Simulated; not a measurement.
Consider the ligand exchange at a Ge–O bond: `C[O][GeH]([OH])[Cl]` + NH₃ → `C[O][GeH]([NH2])[Cl]` + H₂O.

Program: an electronic-structure code. Geometries: PBE0-D4/def2-TZVP. ΔE: electronic, gas phase. CCSD(T)/CBS is the MP2 limit (def2-TZVPP, def2-QZVPP) plus CCSD(T) − MP2 in def2-TZVPP, frozen cores. This one scheme is used for every species. Functionals use def2-TZVPP. For Ge outer-core shells are correlated without core-valence functions, which leaves a few kJ/mol of doubt a bond. Scalar relativity is left out up to krypton. Each species was taken in one conformer, which may not be the lowest.

| level | ΔE (kJ/mol) |
| --- | --- |
| PBE0-D4 | 26.1 |
| ωB97M-V | 28.6 |
| PBE | 29.6 |
| MP2/def2-TZVPP | 26.4 |
| SCS-MP2/def2-TZVPP | 28.6 |
| CCSD/def2-TZVPP | 27.1 |
| HF/def2-QZVPP | 33.2 |
| HF/CBS(def2) | 33.3 |

**Question.** What does CCSD(T)/CBS give? (Best estimate.)

**Answer.** The calculation gave: +24.8 kJ/mol. The listed levels differ from it by 1.3, 3.8, 4.8, 1.6, 3.8, 2.3, 8.4, 8.5 kJ/mol.

Largest T1 diagnostic among the species: 0.011.

In def2-TZVPP, CCSD(T) changes the Hartree–Fock value by −5.8 kJ/mol (the triples alone add −0.0 kJ/mol) and MP2 changes it by −6.5 kJ/mol.

CCSD(T)/CBS has its own doubt, a few kJ/mol and more with outer-core shells, so smaller differences from it don't rank the levels.

Wall times of runs on species here (3 to 11 atoms): B97M-V/def2-TZVPP single point (3 runs), 0.55 to 7 s each on 2 to 4 threads; PBE0-D4/def2-TZVP relaxation (4 runs), 0.8 to 48 s each on 2 to 4 threads, plus one NVIDIA H100 GPU for one of the runs. They ran on AMD EPYC 7R13 or Intel Xeon Platinum 8259CL (where recorded). Some hosts and some GPUs were shared, so the times are rough. The program was a development build.
